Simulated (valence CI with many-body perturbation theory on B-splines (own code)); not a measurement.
## Ra⁶⁺: electric-dipole lines

Method: configuration interaction combined with many-body perturbation theory (CI+MBPT): four valence electrons over a frozen Dirac-Fock core [Xe] 4f14 5d10, radial functions for each j: 11 s, 11 p, 9 d, 7 f, 5 g, 2 h, 1 i, with the one-electron correlation potential Σ1, the two-electron term Σ2, the three-electron term Σ3, Breit, model QED; selected CI, second order for the rest, scaled by the run's own slope (own B-spline code, finite nucleus).

Against measured spectra of neutral and singly charged lanthanides and actinides this method errs by a few hundred cm⁻¹ within a configuration and by up to about 5,000 between configurations. No measured spectrum was set against this ion. As an estimate, levels hold to about 250 cm⁻¹ or 0.2 % of their energy and the worst to 1 %, as in measured heavy ions of charge 2 to 7; those with d or f electrons hold less well. Core correlation moves these levels by up to 16000 cm⁻¹, and in measured spectra 5 to 20 % of such shifts remained as error; rates that hang on mixing are uncertain with them. The list stops below the first excitations out of the core.

Lines 201 to 240 of 240 in falling wavelength, among levels below 368340 cm⁻¹, chosen from the strongest by gf and those to the six lowest levels. Wavelengths and rates use the calculated energies, so an error of 500 cm⁻¹ moves a line at 428.1 Å by 0.21 % and its rate by three times that or more. Electric multipoles are in the length gauge, E1 and E2 with the static RPA response of the core. Weak lines are less certain than strong ones. Lines between different terms over intervals too small for the method are left out, as are lines whose strength nearly cancels. The highest levels of a list are the least certain.

Levels are named by their leading jj configuration (3d3/2^4 stands for four electrons in 3d with j = 3/2), which in mixed levels can hold well under half, so a name can repeat and another be missing. Letters in brackets count levels of one name in rising energy.

| λ vac (Å) | Upper | Lower | A (s⁻¹) | S (a.u.) with core polarisation | S without |
| --- | --- | --- | --- | --- | --- |
| 428.1 | (6s^2 6p3/2 6d5/2) J=2 | (6s^2 6p1/2 6p3/2) J=2 | 1.47e+07 | 2.84e-03 | 2.50e-03 |
| 417.6 | (6s^2 6p3/2 6d3/2) J=2 | (6s^2 6p1/2 6p3/2) J=2 | 2.35e+10 | 4.23e+00 | 5.64e+00 |
| 416.9 | (6s^2 6p3/2 6d5/2) J=2 | (6s^2 6p1/2 6p3/2) J=1 | 1.41e+08 | 2.53e-02 | 2.96e-02 |
| 415.4 | (6s^2 6p3/2 6d3/2) J=3 | (6s^2 6p1/2 6p3/2) J=2 | 2.78e+10 | 6.88e+00 | 8.87e+00 |
| 414.7 | (6s^2 6p3/2 6d3/2) J=1 | (6s^2 6p1/2 6p3/2) J=2 | 5.43e+09 | 5.73e-01 | 7.40e-01 |
| 411.8 | (5f5/2 6s 6p1/2 6p3/2) J=3 | (6s^2 6p3/2^2) J=2 | 1.30e+08 | 3.15e-02 | 4.05e-02 |
| 411.0 | (6s^2 6p1/2 6d3/2) J=1 | (6s^2 6p1/2^2) J=0 | 3.65e+10 | 3.76e+00 | 4.97e+00 |
| 408.0 | (5f5/2 6s 6p1/2 6p3/2) J=2 | (6s^2 6p3/2^2) J=2 | 1.12e+08 | 1.87e-02 | 2.47e-02 |
| 407.0 | (6s^2 6p3/2 6d3/2) J=2 | (6s^2 6p1/2 6p3/2) J=1 | 1.38e+10 | 2.29e+00 | 3.00e+00 |
| 404.7 | (5f5/2 6s 6p1/2 6p3/2) J=1 | (6s^2 6p3/2^2) J=2 | 2.66e+07 | 2.61e-03 | 3.52e-03 |
| 404.2 | (6s^2 6p3/2 6d3/2) J=1 | (6s^2 6p1/2 6p3/2) J=1 | 2.83e+10 | 2.77e+00 | 3.63e+00 |
| 400.5 | (6s^2 6p3/2 6d3/2) J=0 | (6s^2 6p1/2 6p3/2) J=1 | 3.08e+10 | 9.78e-01 | 1.28e+00 |
| 390.1 | (6s 6p1/2 6p3/2^2) J=1 [a] | (6s^2 6p1/2^2) J=0 | 4.07e+09 | 3.57e-01 | 4.41e-01 |
| 388.2 | (6s^2 6p3/2 6d5/2) J=1 | (6s^2 6p1/2 6p3/2) J=2 | 1.77e+09 | 1.53e-01 | 1.92e-01 |
| 388.0 | (6s^2 6p3/2 6d5/2) J=3 | (6s^2 6p1/2 6p3/2) J=2 | 2.97e+09 | 5.99e-01 | 7.43e-01 |
| 387.3 | (5f5/2 6s 6p1/2^2) J=2 | (6s^2 6p1/2 6p3/2) J=2 | 2.94e+08 | 4.21e-02 | 5.56e-02 |
| 383.6 | (5f5/2 6s 6p1/2^2) J=3 | (6s^2 6p1/2 6p3/2) J=2 | 1.30e+06 | 2.53e-04 | 1.65e-04 |
| 380.6 | (6s 6p3/2^3) J=2 | (6s^2 6p1/2 6p3/2) J=2 | 3.43e+07 | 4.67e-03 | 6.43e-03 |
| 379.0 | (6s^2 6p3/2 6d5/2) J=1 | (6s^2 6p1/2 6p3/2) J=1 | 5.96e+07 | 4.81e-03 | 4.53e-03 |
| 378.2 | (5f5/2 6s 6p1/2^2) J=2 | (6s^2 6p1/2 6p3/2) J=1 | 1.60e+08 | 2.13e-02 | 2.75e-02 |
| 377.6 | (6s 6p1/2 6p3/2^2) J=1 [b] | (6s^2 6p1/2^2) J=0 | 9.28e+07 | 7.40e-03 | 8.03e-03 |
| 371.8 | (6s 6p3/2^3) J=2 | (6s^2 6p1/2 6p3/2) J=1 | 3.25e+08 | 4.12e-02 | 4.54e-02 |
| 362.2 | (5f7/2 6s 6p1/2^2) J=3 | (6s^2 6p1/2 6p3/2) J=2 | 2.93e+07 | 4.81e-03 | 6.88e-03 |
| 360.2 | (6s 6p3/2^3) J=1 | (6s^2 6p1/2 6p3/2) J=2 | 1.02e+07 | 7.07e-04 | 6.68e-04 |
| 356.1 | (6s^2 6p1/2 7s) J=1 | (6s^2 6p1/2^2) J=0 | 4.96e+09 | 3.31e-01 | 3.01e-01 |
| 353.4 | (6s^2 6p3/2 7s) J=2 | (6s^2 6p1/2 6p3/2) J=2 | 4.62e+09 | 5.04e-01 | 4.48e-01 |
| 352.3 | (6s 6p3/2^3) J=1 | (6s^2 6p1/2 6p3/2) J=1 | 1.56e+08 | 1.01e-02 | 8.51e-03 |
| 347.1 | (6s^2 6p3/2 7s) J=1 | (6s^2 6p1/2 6p3/2) J=2 | 4.84e+09 | 2.99e-01 | 2.64e-01 |
| 345.8 | (6s^2 6p3/2 7s) J=2 | (6s^2 6p1/2 6p3/2) J=1 | 3.89e+09 | 3.96e-01 | 3.54e-01 |
| 339.7 | (6s^2 6p3/2 7s) J=1 | (6s^2 6p1/2 6p3/2) J=1 | 6.47e+08 | 3.75e-02 | 2.92e-02 |
| 333.5 | (6s^2 6p3/2 6d3/2) J=1 | (6s^2 6p1/2^2) J=0 | 8.09e+07 | 4.44e-03 | 4.91e-03 |
| 332.5 | (5f5/2 6s 6p1/2 6p3/2) J=3 | (6s^2 6p1/2 6p3/2) J=2 | 1.06e+08 | 1.35e-02 | 1.70e-02 |
| 330.0 | (5f5/2 6s 6p1/2 6p3/2) J=2 | (6s^2 6p1/2 6p3/2) J=2 | 6.66e+07 | 5.91e-03 | 7.38e-03 |
| 327.9 | (5f5/2 6s 6p1/2 6p3/2) J=1 | (6s^2 6p1/2 6p3/2) J=2 | 5.76e+06 | 3.00e-04 | 3.89e-04 |
| 323.3 | (5f5/2 6s 6p1/2 6p3/2) J=2 | (6s^2 6p1/2 6p3/2) J=1 | 1.13e+08 | 9.41e-03 | 1.17e-02 |
| 321.3 | (5f5/2 6s 6p1/2 6p3/2) J=1 | (6s^2 6p1/2 6p3/2) J=1 | 4.95e+07 | 2.43e-03 | 3.06e-03 |
| 316.1 | (6s^2 6p3/2 6d5/2) J=1 | (6s^2 6p1/2^2) J=0 | 4.58e+07 | 2.14e-03 | 1.67e-03 |
| 297.3 | (6s 6p3/2^3) J=1 | (6s^2 6p1/2^2) J=0 | 4.26e+07 | 1.66e-03 | 1.59e-03 |
| 288.3 | (6s^2 6p3/2 7s) J=1 | (6s^2 6p1/2^2) J=0 | 9.70e+06 | 3.44e-04 | 9.38e-04 |
| 275.0 | (5f5/2 6s 6p1/2 6p3/2) J=1 | (6s^2 6p1/2^2) J=0 | 8.54e+06 | 2.63e-04 | 2.93e-04 |

Cost: the run behind this needed 7 min on one thread of Intel Xeon at 2.3 GHz. The host was shared with other jobs, which can slow a run.
